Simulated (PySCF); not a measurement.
Write Cartesian coordinates for Tc(NCO)(CO)5, `O=C=[N][Tc](<-[C-]#[O+])(<-[C-]#[O+])(<-[C-]#[O+])(<-[C-]#[O+])<-[C-]#[O+]` as optimised with PBE0-D3(BJ)/def2-SVP. (Singlet state.)

```
atom  x, y, z in Å
Tc1    0.0034    0.0039   -0.4227
N2     0.0093    0.0090    1.6575
C3    -0.0182   -0.0217    2.8477
O4    -0.0420   -0.0484    4.0316
C5    -0.0051   -0.0014   -2.3583
O6    -0.0124   -0.0040   -3.5038
C7     2.0027   -0.0145   -0.3343
O8     3.1341   -0.0268   -0.2567
C9    -1.9942    0.0194   -0.3182
O10   -3.1249    0.0260   -0.2289
C11    0.0216    2.0011   -0.3238
O12    0.0343    3.1314   -0.2317
C13   -0.0110   -1.9943   -0.3081
O14   -0.0171   -3.1237   -0.2070
```

Any rigid rotation of these coordinates is as good. Atoms count from 1 in this order. The C–O distances run from 1.134 Å (C13–O14) to 1.184 Å (C3–O4), a spread of 0.050 Å. The C–Tc distances run from 1.936 Å (Tc1–C5) to 2.001 Å (Tc1–C13), a spread of 0.065 Å. Tc1 (technetium bonded to 5 C and N) is octahedral (the three widest angles are 179.9°, 174.5° and 173.9°, the others run from 86.9° to 93.1°).

Bonds between heavy atoms (Å): Tc1–N2 2.080, Tc1–C5 1.936, Tc1–C7 2.001, Tc1–C9 2.000, Tc1–C11 2.000, Tc1–C13 2.001, N2–C3 1.191, C3–O4 1.184, C5–O6 1.146, C7–O8 1.134, C9–O10 1.134, C11–O12 1.134, C13–O14 1.134.

Level of theory: PySCF, PBE0-D3(BJ)/def2-SVP geometry optimisation, gas phase, def2 core potentials past Kr.

Stationary, but not proved a minimum.

The PBE0-D3(BJ)/def2-SVP geometry optimisation behind this (14 atoms in its input) took 4.3 min (wall time) on one thread of Arm Neoverse V2, with a peak memory of 1.2 GiB. The host was shared with other jobs, which can slow a run.
